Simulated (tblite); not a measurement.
Input of a run (GFN2-xTB geometry optimisation, gas phase (tblite 0.8.0)), started from a force field or distance geometry:
```
{"job": {"kind": "relax", "xc": "GFN2-xTB", "basis": "xTB"}, "charge": 0, "multiplicity": 1}
C     -2.566100    -2.967000     0.030800
C     -1.819900    -2.036800    -0.083800
C     -0.831300    -0.860800    -0.207200
C     -0.081100     0.073400    -0.323800
C      0.833300     1.173900    -0.430900
C      1.543000     1.589000     0.811700
O      0.990400     1.723600    -1.527100
H     -3.243500    -3.778300     0.126800
H      2.157200     0.756500     1.191600
H      0.818100     1.897000     1.576100
H      2.205300     2.432200     0.594800
```

Output (eV, eV/Å):
```
step      E/eV     max force
  0    -510.90618    5.137
  1    -511.01010    5.876
  2    -511.35437    1.533
  3    -511.41401    1.111
  4    -511.45177    2.108
  5    -511.48435    0.839
  6    -511.49735    0.862
  7    -511.51357    0.695
  8    -511.52312    0.257
  9    -511.52612    0.165
 10    -511.52808    0.169
 11    -511.52901    0.077
 12    -511.52953    0.073
 13    -511.53005    0.083
 14    -511.53045    0.072
 15    -511.53071    0.045
 16    -511.53092    0.041
 17    -511.53117    0.052
 18    -511.53141    0.058
 19    -511.53157    0.038
 20    -511.53167    0.030
 21    -511.53176    0.032
 22    -511.53187    0.041
 23    -511.53198    0.033
 24    -511.53208    0.029
 25    -511.53219    0.038
 26    -511.53232    0.037
 27    -511.53242    0.033
 28    -511.53247    0.017
 29    -511.53249    0.012
 30    -511.53251    0.017
 31    -511.53253    0.020
 32    -511.53256    0.018
 33    -511.53259    0.014
 34    -511.53262    0.016
 35    -511.53266    0.024
 36    -511.53275    0.044
 37    -511.53294    0.062
 38    -511.53319    0.059
 39    -511.53335    0.037
 40    -511.53340    0.016
 41    -511.53341    0.010
 42    -511.53342    0.010
```

Summarise the run.

The energy falls by 60.5 kJ/mol over 42 L-BFGS steps, the largest force on an atom goes from 5.14 to 0.010 eV/Å, and the atoms move by 0.099 Å rms after alignment. The bond that changes most is C2–C3 (both ends alkyne carbon), which shortens by 0.186 Å. Bonds longer at the end by more than 0.005 Å: 3 of 10; shorter: 6. Among the angles that change most is C4–C5–C6, from 117.1° to 113.0°. The energy never rose by more than 1e-5 eV on the way. The first step brought 17 % of the lowering.

What are the final bond lengths?

C1≡C2 1.205 Å, C2–C3 1.355 Å, C3≡C4 1.212 Å, C4–C5 1.433 Å, C5–C6 1.510 Å, C5=O7 1.208 Å, C1–H8 1.049 Å, C6–H9 1.089 Å, C6–H10 1.089 Å, C6–H11 1.087 Å. Numbering counts from 1 in the input's order; the species is `C(#CC(C)=O)C#C`.

On Arm Neoverse N1, one thread, shared host, this took 0.25 s wall.

Its GFN2-xTB frequencies are all real (lowest 77 cm⁻¹).

All values are computed, not measured.
